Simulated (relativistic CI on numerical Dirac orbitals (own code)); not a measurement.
## Slater and spin-orbit integrals, Bh⁸⁸⁺

Method of calculation: Dirac-Coulomb-Breit CI, separate exchange-only KLI orbitals for each configuration, model QED (radiative potential, 1s self-energy scaled to tabulated hydrogen-like ionisation energies), unscaled Slater integrals (own radial code, finite nucleus).

Slater integrals F^k, G^k are unscaled and averaged over j, outside the closed core [Ne]; ζ comes from projecting the Hamiltonian with its Breit term on Σ l·s of the shell.

- 3s2.3p6.3d: ζ(3d) = 1.3698e+06 cm⁻¹; <r>(3d) = 0.1057, <r^2>(3d) = 0.01292 (bohr units).
- 3s2.3p5.3d2: ζ(3p) = 1.2056e+07, F^2(3d,3d) = 966580, F^4(3d,3d) = 624840, F^2(3p,3d) = 840680, G^1(3p,3d) = 889350, G^3(3p,3d) = 592230, ζ(3d) = 1.3638e+06 cm⁻¹; <r>(3p) = 0.1148, <r^2>(3p) = 0.01549, <r>(3d) = 0.1057, <r^2>(3d) = 0.01293 (bohr units).
- 3s.3p6.3d2: F^2(3d,3d) = 966490, F^4(3d,3d) = 624780, G^2(3s,3d) = 750820, ζ(3d) = 1.3688e+06 cm⁻¹; <r>(3s) = 0.1106, <r^2>(3s) = 0.01415, <r>(3d) = 0.1057, <r^2>(3d) = 0.01294 (bohr units).

(1) Give the Racah parameters of the d shell in 3s2.3p5.3d2.

Averages of the first 10 configurations, taken without configuration mixing, which lowers the lowest level and can move excited configurations by several eV; other configurations of the list can lie among them:

| Configuration | Parity | States | Average energy above the lowest level (eV) |
| --- | --- | --- | --- |
| 3s2.3p6.3d | even | 10 | 256.4 |
| 3s2.3p5.3d2 | odd | 270 | 1697.8 |
| 3s.3p6.3d2 | even | 90 | 3596.0 |
| 3s2.3p6.4s | even | 2 | 4799.9 |
| 3s2.3p6.4p | odd | 6 | 5538.0 |
| 3s2.3p6.4d | even | 10 | 6123.9 |
| 3s2.3p5.3d.4s | odd | 120 | 6226.7 |
| 3s2.3p6.4f | odd | 14 | 6390.7 |
| 3s2.3p5.3d.4p | even | 360 | 6965.4 |
| 3p6.3d3 | even | 120 | 6954.7 |

## Answers

(1) B = F²/49 − 5F⁴/441 = 12642 cm⁻¹ and C = 35F⁴/441 = 49591 cm⁻¹.

Time and hardware: the run behind this took 0.87 s of wall time on one thread of Intel Xeon Platinum 8259CL (Skylake/Cascade Lake). The host was shared with other jobs.
